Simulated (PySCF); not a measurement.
Isomers of C3H11NO2Si2.

All values: PBE0/pcSseg-1 (PySCF) at GFN2-xTB geometries, gas phase, one conformer each.

(1) Rank by the lowest Hirshfeld charge on any atom, lowest value first.
A. `[CH3:1][NH:2][C:3](=[O:4])[C@H:5]([SiH3:6])[O:7][SiH3:8]` with C1–N2–C3–O4 -1°, N2–C3–C5–Si6 -78°, C3–C5–O7–Si8 13°
B. `[CH3:1][C:2](=[O:3])[O:4][SiH2:5][CH2:6][NH:7][SiH3:8]` with C1–C2–O4–Si5 180°, C2–O4–Si5–C6 179°, O4–Si5–C6–N7 180°, Si5–C6–N7–Si8 -88°
C. `[CH3:1][C@H:2]([CH:3]=[O:4])[O:5][SiH2:6][NH:7][SiH3:8]` with C1–C2–C3–O4 -115°, C1–C2–O5–Si6 105°, C2–O5–Si6–N7 -167°, O5–Si6–N7–Si8 -170°
D. `[CH3:1][C:2](=[O:3])[O:4][Si@@:5]([CH3:6])([NH2:7])[SiH3:8]` with C1–C2–O4–Si5 175°, C2–O4–Si5–C6 165°, O4–Si5–N7–H 57° and -167°

(2) Rank by the lowest IAO charge on any atom, lowest value first.
A. `[CH3:1][C@H:2]([CH:3]=[O:4])[O:5][SiH2:6][NH:7][SiH3:8]` with C1–C2–C3–O4 -115°, C1–C2–O5–Si6 105°, C2–O5–Si6–N7 -167°, O5–Si6–N7–Si8 -170°
B. `[CH3:1][NH:2][C:3](=[O:4])[C@H:5]([SiH3:6])[O:7][SiH3:8]` with C1–N2–C3–O4 -1°, N2–C3–C5–Si6 -78°, C3–C5–O7–Si8 13°
C. `[CH2:1]=[CH:2][CH2:3][O:4][Si@H:5]([NH2:6])[O:7][SiH3:8]` with C1–C2–C3–O4 4°, C2–C3–O4–Si5 93°, C3–O4–Si5–N6 -41°, O4–Si5–N6–H -26° and -169°, O4–Si5–O7–Si8 57°
D. `[CH3:1][C:2](=[O:3])[O:4][SiH2:5][CH2:6][NH:7][SiH3:8]` with C1–C2–O4–Si5 180°, C2–O4–Si5–C6 179°, O4–Si5–C6–N7 180°, Si5–C6–N7–Si8 -88°
E. `[CH3:1][C:2](=[O:3])[O:4][Si@@:5]([CH3:6])([NH2:7])[SiH3:8]` with C1–C2–O4–Si5 175°, C2–O4–Si5–C6 165°, O4–Si5–N7–H 57° and -167°

(3) Rank by the highest IAO charge on any atom, highest value first.
A. `[CH3:1][NH:2][C:3](=[O:4])[C@H:5]([SiH3:6])[O:7][SiH3:8]` with C1–N2–C3–O4 -1°, N2–C3–C5–Si6 -78°, C3–C5–O7–Si8 13°
B. `[CH3:1][C:2](=[O:3])[O:4][Si@@:5]([CH3:6])([NH2:7])[SiH3:8]` with C1–C2–O4–Si5 175°, C2–O4–Si5–C6 165°, O4–Si5–N7–H 57° and -167°
C. `[CH2:1]=[CH:2][CH2:3][O:4][Si@H:5]([NH2:6])[O:7][SiH3:8]` with C1–C2–C3–O4 4°, C2–C3–O4–Si5 93°, C3–O4–Si5–N6 -41°, O4–Si5–N6–H -26° and -169°, O4–Si5–O7–Si8 57°
D. `[CH3:1][C@H:2]([CH:3]=[O:4])[O:5][SiH2:6][NH:7][SiH3:8]` with C1–C2–C3–O4 -115°, C1–C2–O5–Si6 105°, C2–O5–Si6–N7 -167°, O5–Si6–N7–Si8 -170°
E. `[CH3:1][C:2](=[O:3])[O:4][SiH2:5][CH2:6][NH:7][SiH3:8]` with C1–C2–O4–Si5 180°, C2–O4–Si5–C6 179°, O4–Si5–C6–N7 180°, Si5–C6–N7–Si8 -88°

Answers

(1) C (-0.345 e), D (-0.321 e), B (-0.254 e), A (-0.220 e).

(2) A (-0.970 e), C (-0.890 e), E (-0.841 e), D (-0.671 e), B (-0.629 e).

(3) C (+1.403 e), D (+1.108 e), B (+1.091 e), E (+0.970 e), A (+0.857 e).

All values together:

```json
{"SMILES": "CC(=O)O[SiH2]CN[SiH3]", "μ (D)": "1.87", "HOMO (eV)": "-6.64", "LUMO (eV)": "0.10", "lowest IAO charge (e)": "-0.671 (N)", "highest IAO charge (e)": "+0.970 (Si)", "lowest Hirshfeld charge (e)": "-0.254 (O)", "highest Hirshfeld charge (e)": "+0.389 (Si)"}
{"SMILES": "C=CC[SiH2]O[Si@@H](N)O", "μ (D)": "1.68", "HOMO (eV)": "-7.00", "LUMO (eV)": "0.27", "lowest IAO charge (e)": "-0.889 (O)", "highest IAO charge (e)": "+1.401 (Si)", "lowest Hirshfeld charge (e)": "-0.326 (N)", "highest Hirshfeld charge (e)": "+0.482 (Si)"}
{"SMILES": "C=CCO[Si@H](N)O[SiH3]", "μ (D)": "1.91", "HOMO (eV)": "-7.52", "LUMO (eV)": "0.21", "lowest IAO charge (e)": "-0.890 (O)", "highest IAO charge (e)": "+1.403 (Si)", "lowest Hirshfeld charge (e)": "-0.326 (N)", "highest Hirshfeld charge (e)": "+0.479 (Si)"}
{"SMILES": "CNC(=O)[C@H]([SiH3])O[SiH3]", "μ (D)": "5.19", "HOMO (eV)": "-7.42", "LUMO (eV)": "-0.01", "lowest IAO charge (e)": "-0.629 (O)", "highest IAO charge (e)": "+0.857 (Si)", "lowest Hirshfeld charge (e)": "-0.220 (O)", "highest Hirshfeld charge (e)": "+0.322 (Si)"}
{"SMILES": "C[C@H](C=O)O[SiH2]N[SiH3]", "μ (D)": "4.06", "HOMO (eV)": "-6.90", "LUMO (eV)": "-1.29", "lowest IAO charge (e)": "-0.970 (N)", "highest IAO charge (e)": "+1.108 (Si)", "lowest Hirshfeld charge (e)": "-0.345 (N)", "highest Hirshfeld charge (e)": "+0.381 (Si)"}
{"SMILES": "CC(=O)O[Si@@](C)(N)[SiH3]", "μ (D)": "1.93", "HOMO (eV)": "-7.15", "LUMO (eV)": "-0.07", "lowest IAO charge (e)": "-0.841 (N)", "highest IAO charge (e)": "+1.091 (Si)", "lowest Hirshfeld charge (e)": "-0.321 (N)", "highest Hirshfeld charge (e)": "+0.392 (Si)"}
```

Conformers: `[CH3:1][C:2](=[O:3])[O:4][SiH2:5][CH2:6][NH:7][SiH3:8]` with C1–C2–O4–Si5 180°, C2–O4–Si5–C6 179°, O4–Si5–C6–N7 180°, Si5–C6–N7–Si8 -88°; `[CH2:1]=[CH:2][CH2:3][SiH2:4][O:5][Si@@H:6]([NH2:7])[OH:8]` with C1–C2–C3–Si4 -108°, C2–C3–Si4–O5 -60°, C3–Si4–O5–Si6 34°, Si4–O5–Si6–N7 -163°, O5–Si6–N7–H -44° and 180°; `[CH2:1]=[CH:2][CH2:3][O:4][Si@H:5]([NH2:6])[O:7][SiH3:8]` with C1–C2–C3–O4 4°, C2–C3–O4–Si5 93°, C3–O4–Si5–N6 -41°, O4–Si5–N6–H -26° and -169°, O4–Si5–O7–Si8 57°; `[CH3:1][NH:2][C:3](=[O:4])[C@H:5]([SiH3:6])[O:7][SiH3:8]` with C1–N2–C3–O4 -1°, N2–C3–C5–Si6 -78°, C3–C5–O7–Si8 13°; `[CH3:1][C@H:2]([CH:3]=[O:4])[O:5][SiH2:6][NH:7][SiH3:8]` with C1–C2–C3–O4 -115°, C1–C2–O5–Si6 105°, C2–O5–Si6–N7 -167°, O5–Si6–N7–Si8 -170°; `[CH3:1][C:2](=[O:3])[O:4][Si@@:5]([CH3:6])([NH2:7])[SiH3:8]` with C1–C2–O4–Si5 175°, C2–O4–Si5–C6 165°, O4–Si5–N7–H 57° and -167°.

Time and hardware: 6 timed runs behind this (PBE0/pcSseg-1 NMR shielding; inputs of 19 atoms) took 42 to 88 s of wall time each (median 66 s), on one thread of Arm Neoverse N1 or Arm Neoverse V1. The hosts were shared with other jobs.
